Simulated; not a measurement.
Reactions of CH7FSSi2, SMILES `C[SiH](F)[SiH2]S`.

Program: an electronic-structure code. Geometries: PBE0-D4/def2-TZVP. ΔE: electronic, gas phase. CCSD(T)/CBS adds triple-zeta CCSD(T) − MP2 to the extrapolated MP2 energy (def2 sets, frozen cores). This one scheme is used for every species, atoms too. No spin–orbit coupling; open shells (•) take unrestricted orbitals. Spin–orbit coupling would lower the free atoms: a little for C, F, S, Si. For Se outer-core shells are correlated without core-valence functions, so the limit isn't a true one: a few kJ/mol of doubt a bond, and 10 to 20 or more in all where bonds break to atoms. Scalar relativity is left out up to krypton. One conformer a species, not always the lowest.

Order these by ΔE at CCSD(T)/CBS, lowest first. (Estimate.)
A. `C[SiH](F)[SiH2]S` + `C[CH2][Al]([OH])[SH]` → `C[CH2][Al]([SH])[O]C` + `F[SiH2][SiH2]S`
B. `C[SiH](F)[SiH2]S` → C• + F• + 7 H• + S• + 2 Si•
C. `C[SiH](F)[SiH2]S` + `N=C=O` → `C[SiH](F)N=C=O` + `[SiH3]S`
D. `C[SiH](F)[SiH2]S` + H₂Se → `C[SiH](F)[SeH]` + `[SiH3]S`
E. `C[SiH](F)[SiH2]S` + `N[SiH3]` → `C[SiH](F)N[SiH3]` + `[SiH3]S`
F. `C[SiH](F)[SiH2]S` + `CC(F)S` → `CSC(C)F` + `F[SiH2][SiH2]S`
G. `C[SiH](F)[SiH2]S` → `C[SiH]F`• + `[SiH2]S`•
H. `C[SiH](F)[SiH2]S` + H₂ → `C[SiH2]F` + `[SiH3]S`

C (-1.22 eV), E (-0.95 eV), D (-0.82 eV), H (-0.28 eV), F (+0.55 eV), A (+1.14 eV), G (+3.44 eV), B (+42.53 eV).

Largest T1 diagnostic: 0.018, for `N=C=O`.

Wall times of runs on species here (2 to 15 atoms): PBE0-D4/def2-TZVP relaxation (17 runs), 0.15 to 67 s each on 2 to 4 threads, plus one NVIDIA H100 GPU for 2 of the runs; PBE0-D4/def2-TZVP vibrational analysis (13 runs), 0.15 s to 4.3 min each on 2 to 4 threads, plus one NVIDIA H100 GPU for one of the runs. They ran on various AMD EPYC, Arm Neoverse and Intel Xeon processors (where recorded). Some hosts and some GPUs were shared, and the program was a development build.
